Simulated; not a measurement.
C6H7, charge +1, singlet, geometry from GFN2-xTB (a state made from the parent by changing its charge); BHLYP/def2-SV(P).

Input for the program:
Input:
```yaml
crystal:
  periodic: [false, false, false]
  atoms:
    - {symbol: C, position_ang: [0.53129018, -1.14062030, 0.27556791]}
    - {symbol: C, position_ang: [-0.72586367, -1.29826112, 0.37944292]}
    - {symbol: C, position_ang: [-1.34309285, -0.04148226, -0.32432442]}
    - {symbol: C, position_ang: [-0.51399384, 1.22036107, -0.05962024]}
    - {symbol: C, position_ang: [0.96151262, 1.01335496, -0.15620429]}
    - {symbol: C, position_ang: [1.51195673, -0.21101310, 0.03408114]}
    - {symbol: H, position_ang: [-1.36781002, -2.06845831, 0.75834652]}
    - {symbol: H, position_ang: [-1.42998316, -0.24621540, -1.39493332]}
    - {symbol: H, position_ang: [-2.34574478, 0.05175103, 0.09601618]}
    - {symbol: H, position_ang: [-0.82444194, 1.99625825, -0.76250300]}
    - {symbol: H, position_ang: [-0.71425667, 1.60340929, 0.95086055]}
    - {symbol: H, position_ang: [1.59677992, 1.84588053, -0.42605219]}
    - {symbol: H, position_ang: [2.55460161, -0.43666095, -0.11539269]}
basis:
  gaussian:
    orbitals: def2-SV_P_.json
hamiltonian:
  xc: {name: BHLYP}
total_charge: 1
```
The basis file holds def2-SV(P) in the JSON format of the Basis Set Exchange.

The log (banner, timings and long lists left out):

```
Functional definition: BHLYP
1102 factors; integrals over basis functions are off by at most 1.1e-3 eV
mean field evaluation 1: about -6307.8774 eV, gradient 5.4e1 eV
mean field evaluation 2: about -6309.6805 eV, gradient 4.8e1 eV
mean field evaluation 4: about -6315.1951 eV, gradient 3.4e0 eV
mean field evaluation 8: about -6315.9641 eV, gradient 3.4e-1 eV
mean field evaluation 16: about -6315.9649 eV, gradient 2.2e-3 eV
mean field -6315.96488091 eV, -232.1074282585 hartree, gradient 8.0e-5 eV, S^2 0.000000; 0 other end points of the search recorded, 0 dependent functions left out
reference -6315.96503315 eV, -232.1074338532 hartree; 21, 21 occupied and 77, 77 virtual orbitals, 1102 factors
Total energy: -6315.96503315 eV, -232.1074338532 hartree
```
